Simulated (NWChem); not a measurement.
System: C$_{2}$H$_{4}$O$_{2}$; SMILES C1OCO1

The following NWChem deck was run.

```
start job
memory heap 200 mb stack 900 mb global 1100 mb
geometry units angstroms noautosym nocenter noautoz
  C      0.968922     0.000000     0.000000
  O      0.000000    -1.024093     0.000000
  C     -0.968922     0.000000     0.000000
  O      0.000000     1.024093     0.000000
  H      1.607489     0.000000    -0.906781
  H      1.607489     0.000000     0.906781
  H     -1.607489     0.000000     0.906781
  H     -1.607489     0.000000    -0.906781
end
basis spherical
  * library def2-svp
end
dft
  xc pbe0
  iterations 150
end
cosmo
  do_cosmo_smd true
  solvent water
end
task dft energy
```

Structure relaxed at the PBE0/def2-SVP level. Solvent: water.

Level: PBE0/def2-SVP with SMD (1 M gas to 1 M solution), gas-phase geometry.

**Question.** Predict the main results of this run. (PBE0/def2-SVP, SMD on the gas-phase geometry.) Quantities: solvation free energy (kcal/mol); cavity-dispersion-structure term (kcal/mol).

**Answer.** 
```
Item                                         Result
-------------------------------------------  ------
solvation free energy (kcal/mol)               -4.2
cavity-dispersion-structure term (kcal/mol)     2.5
```
